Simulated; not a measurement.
Values are calculated unless marked as measured or tabulated.
Species: Tl. Configuration: [Hg] 6p1. Code: a radial shooting solver on a logarithmic mesh with Libxc functionals. Model: Dirac Kohn-Sham, PBE, spin-unpolarised, spherical densities, finite nucleus; open shells fill j = l - 1/2 first; Fermi nuclear charge, rms radius 5.4759 fm.

Normalised radial functions P(r) = r R(r) (large component), r in bohr:

r,5p3/2
0.001622,0.0040
0.001903,0.0053
0.002233,0.0071
0.002621,0.0095
0.003076,0.0127
0.003581,0.0166
0.004202,0.0219
0.004931,0.0289
0.005787,0.0378
0.006791,0.0492
0.007969,0.0635
0.009352,0.0814
0.01097,0.1030
0.01288,0.1289
0.01511,0.1587
0.01774,0.1918
0.02081,0.2266
0.02442,0.2603
0.02866,0.2886
0.03363,0.3053
0.03947,0.3030
0.04632,0.2737
0.05436,0.2105
0.06379,0.1102
0.07485,-0.0229
0.08784,-0.1739
0.1023,-0.3095
0.12,-0.4087
0.1408,-0.4246
0.1653,-0.3294
0.1939,-0.1223
0.2276,0.1578
0.2671,0.4336
0.3134,0.6089
0.3678,0.6034
0.4316,0.3885
0.5065,0.0052
0.5944,-0.4477
0.6975,-0.8493
0.8186,-1.1006
0.9606,-1.1570
1.127,-1.0388
1.323,-0.8133
1.552,-0.5599
1.822,-0.3392
2.138,-0.1799
2.509,-0.0826
2.921,-0.0340
3.427,-0.0112
4.022,-0.0030
4.72,-0.0006
5.539,-0.0001
6.5,0.0000
7.628,0.0000
8.951,0.0000
10.5,0.0000
12.33,0.0000
14.47,0.0000

5p3/2: eigenvalue -70.100 eV, 3 radial nodes at r = 0.0730, 0.209, 0.507 bohr, <r> = 1.04 bohr, 90 % of the charge inside 1.50 bohr.

Timing: the calculation behind this took 0.24 s on one thread (processor not recorded).
